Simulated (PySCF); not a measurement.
Stationary points of LrSI

These are results of B3LYP/[Lr Stuttgart RSC 1997 with ECP60, S def2-SVP, I def2-SVP with ECP28], scalar-relativistic core potentials, density fitting, no spin–orbit coupling, PySCF, not measurements.

Relaxations began from a few typed shapes. The search is not exhaustive: other isomers or separated fragments can lie lower, and high-lying points may rest on an excited occupation.

| spin | group | bonds | angles | imaginary modes (cm⁻¹) | ΔE (kJ/mol) | ΔE with ZPE (kJ/mol) |
| --- | --- | --- | --- | --- | --- | --- |
| singlet | Cs | Lr–I 2.826 Å, Lr–S 2.308 Å | I–Lr–S 113.8° | none | 0.0 | 0.0 |
| singlet | Cs | Lr–I 2.827 Å, Lr–S 2.308 Å | I–Lr–S 114.3° | none | 0.2 | 0.2 |
| singlet | C∞v | Lr–I 2.937 Å, Lr–S 2.346 Å | I–Lr–S 180.0° | 62i, 62i | 46.5 | – |

The lowest minimum found is the singlet Cs: Lr–I 2.826 Å, Lr–S 2.308 Å; I–Lr–S 113.8°.

Formally Lr is in oxidation state +3, d0. The polar-tensor charge on Lr, 1.19, is far below the formal one.

For the lowest minimum: spin–orbit coupling, left out here, can matter for elements this heavy.

Timing: 3 timed runs behind this (inputs of 3 atoms) took 44 s to 1.7 min of wall time each, on 4 threads of Arm Neoverse V1 (where recorded). Some hosts were shared with other jobs, which can slow a run.
